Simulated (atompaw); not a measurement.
# Scattering properties, PAW (atompaw) potential for Cm

```
Element                 : curium (Cm)
Generator               : atompaw 4.2.0.5
Type                    : PAW
Functional              : PBEsol
Relativity              : scalar-relativistic
Frozen core             : [Rn]
Valence charge          : 10
Reference configuration : 5f7 6d1 7s1 7p0 (charge +1)
Partial waves           : 7s (bound): rc 3.00 bohr; 7s channel at 2.7 Ry: rc 3.00 bohr; 7p (bound, empty): rc 3.00 bohr; 7p channel at 2.55 Ry: rc 3.00 bohr; 6d (bound): rc 3.00 bohr; 6d channel at -0.2 Ry: rc 3.00 bohr; 5f (bound): rc 1.35 bohr; 5f channel at 0.3 Ry: rc 1.35 bohr
Local potential         : troulliermartins scheme with l = 4 at 0.5 Ry, radius 2.85 bohr
Core correction         : smooth core density matched at 1.95 bohr
Augmentation charge     : besselshape compensation charge, radius 2.60 bohr; PAW radius 3.00 bohr; waves and projectors: custom polynom2 7 10 vanderbiltortho
```

The phase is arctan(r·u′/u) with u = r·R(r), unwrapped; energies in Ry, scanned from -3 to 5 Ry. A pole is an energy at which the radial function vanishes at the test radius. The pseudo phase is shifted by a multiple of π to meet the all-electron one at the reference energy, and phase errors are pseudo minus all-electron; the curves can meet again beyond the range given. Levels narrower than the energy grid can be missing from the lists of poles.

Task: For each channel, where are the poles, and over which energies does the pseudopotential scatter like the atom?

Result:

```tsv
channel	radius (bohr)	reference energy (Ry)	poles, all-electron	poles, pseudo	unbroken range about the reference energy with phases within 0.05 rad	phase error 1 Ry above the reference energy (rad)
s	3.02	-0.73	1.52	-1.43, 1.52	-1.4 to 4.2	-0.000
p	3.02	-0.40	-2.23, 3.34	-1.21, 3.31	-1.0 to 4.3	+0.030
d	3.02	-0.58	0.26	0.26	below 2.3	-0.000
f	3.02	-0.97	-0.92, 3.22	-0.92, 3.27	the whole range	+0.000
```

Note: ghost states, extra bound levels that the all-electron valence spectrum of the same l lacks: s at -19.6 eV, p at -17.0 eV. A true bound ghost makes a file unfit for plane-wave use.

Phases in the d channel:

```csv
E (Ry),all-electron,pseudo
-3.00,1.348,1.348
-2.52,1.317,1.317
-2.04,1.267,1.267
-1.56,1.171,1.171
-1.08,0.878,0.878
-0.60,-0.672,-0.672
-0.12,-1.424,-1.424
0.36,-1.597,-1.597
0.84,-1.693,-1.693
1.32,-1.784,-1.785
1.80,-1.916,-1.922
2.28,-2.220,-2.258
2.76,-3.248,-3.441
3.24,-4.178,-4.271
3.72,-4.444,-4.500
4.20,-4.555,-4.603
4.68,-4.618,-4.667
```

Cost: the atompaw run behind this took 12 s of wall time on one thread (processor not recorded).
